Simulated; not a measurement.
Values are calculated unless marked as measured or tabulated.
Fr IV, configuration [Hg] 6p4 (the NIST ground configuration). Code: a radial shooting solver on a logarithmic mesh with Libxc functionals. Model: scalar-relativistic Kohn-Sham, r2SCAN, spin-polarised, spherical densities, finite nucleus; open shells are filled with parallel spins first (spin-orbit coupling, left out, can overturn this in heavy ions); meta-GGA in the generalised Kohn-Sham scheme; Fermi nuclear charge, rms radius 5.6951 fm.

Local quantities along the radius. ELF = 1/(1 + alpha^2) is the electron localisation function; alpha = (tau - tau_W)/tau_unif compares the Pauli kinetic energy density with that of the uniform gas (summed over spins); r v_xc is r times the local exchange-correlation potential of spin up (hartree bohr, multiplicative part alone). tau is taken from the large components.

r (bohr),ELF,alpha,r v_xc
0.0005782,1.000,0.01885,-0.1315
0.0007774,1.000,0.02018,-0.1491
0.001045,1.000,0.02216,-0.1732
0.001405,0.999,0.02515,-0.2047
0.001889,0.999,0.02974,-0.2444
0.00254,0.999,0.03706,-0.2929
0.003415,0.998,0.04939,-0.3503
0.004592,0.995,0.07168,-0.4160
0.006173,0.987,0.1157,-0.4889
0.0083,0.957,0.2115,-0.5694
0.01116,0.841,0.4351,-0.6392
0.01512,0.539,0.9243,-0.5793
0.02033,0.338,1.400,-0.6357
0.02734,0.445,1.117,-0.7555
0.03675,0.689,0.6724,-0.9855
0.04941,0.724,0.6175,-1.086
0.06644,0.469,1.063,-1.033
0.08932,0.377,1.285,-1.060
0.1201,0.661,0.7168,-1.465
0.1615,0.630,0.7656,-1.457
0.2171,0.294,1.552,-1.145
0.2919,0.605,0.8076,-1.706
0.3924,0.690,0.6701,-1.761
0.5276,0.354,1.350,-1.369
0.7093,0.500,1.001,-1.502
0.9536,0.647,0.7382,-1.486
1.282,0.398,1.231,-1.230
1.724,0.502,0.9967,-1.262
2.318,0.711,0.6378,-1.168
3.116,0.473,1.055,-0.7622
4.189,0.049,4.397,-0.01557
5.632,0.001,43.78,-0.07233

On this mesh the ELF has minima near r = 0.020, 0.077, 0.22, 0.61, 1.5 bohr, which separate the shells, and maxima near 0.042 (0.74), 0.14 (0.71), 0.34 (0.71), 0.83 (0.65), 2.3 (0.71).

The run behind this took 0.25 s of wall time on one thread of Arm Neoverse V2. The host was shared with other jobs.
